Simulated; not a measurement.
Consider the ligand exchange at the Si–C bond: `N[SiH2]C(N)[SiH3]` + `[OH][SnH3]` → `N[SiH2][O][SnH3]` + `NC[SiH3]`.

Calculated with an electronic-structure code (gas phase, PBE0-D4/def2-TZVP geometries, no zero-point term in ΔE). CCSD(T)/CBS adds triple-zeta CCSD(T) − MP2 to the extrapolated MP2 energy (def2 sets, frozen cores). DFT in def2-TZVPP. B3LYP here is the variant with VWN-RPA as its local correlation; programs differ in this. def2 core potentials past Kr. For Sn outer-core shells are correlated without core-valence functions, which leaves a few kJ/mol of doubt a bond. Each species was taken in one conformer, which may not be the lowest.

Q: Is it downhill or uphill in electronic energy at CCSD(T)/CBS, and by how much? (An estimate is asked.)

A: Computed: Downhill: ΔE = -1.38 eV.

Q: What do these levels give: PBE-D4, r2SCAN-D4, B3LYP-D4, ωB97X-V, ωB97M-V, B2PLYP, PBE0, B3LYP, MP2/def2-TZVPP, SCS-MP2/def2-TZVPP, HF/def2-QZVPP, MP2/CBS(def2)? (Estimate.)

A: The calculation gave: PBE-D4 -1.19, r2SCAN-D4 -1.34, B3LYP-D4 -1.36, ωB97X-V -1.36, ωB97M-V -1.35, B2PLYP -1.41, PBE0 -1.29, B3LYP -1.40, MP2/def2-TZVPP -1.38, SCS-MP2/def2-TZVPP -1.42, HF/def2-QZVPP -1.65, MP2/CBS(def2) -1.38 eV.

Largest T1 diagnostic among the species: 0.014.

From PBE to PBE0 (25 % exact exchange), in def2-TZVPP and without D4, ΔE moves by −0.08 eV. The D4 term adds +0.04 eV with B3LYP and +0.02 eV with PBE0; it sums over pairs of atoms, weighted by their polarisabilities, and B3LYP, whose exchange is more repulsive, gets the larger term. In def2-TZVPP, CCSD(T) changes the Hartree–Fock value by +0.26 eV (the triples alone add +0.04 eV) and MP2 changes it by +0.25 eV.

Wall times of runs on species here (6 to 15 atoms): PBE-D4/def2-TZVPP single point (4 runs), 0.8 to 6.5 s each on 2 to 4 threads, plus one NVIDIA H100 GPU for one of the runs; CCSD(T)/def2-QZVPP single point, 1.9 min on 4 threads. They ran on various AMD EPYC and Arm Neoverse processors. The hosts and some GPUs were shared, so the times are rough. The program was a development build.
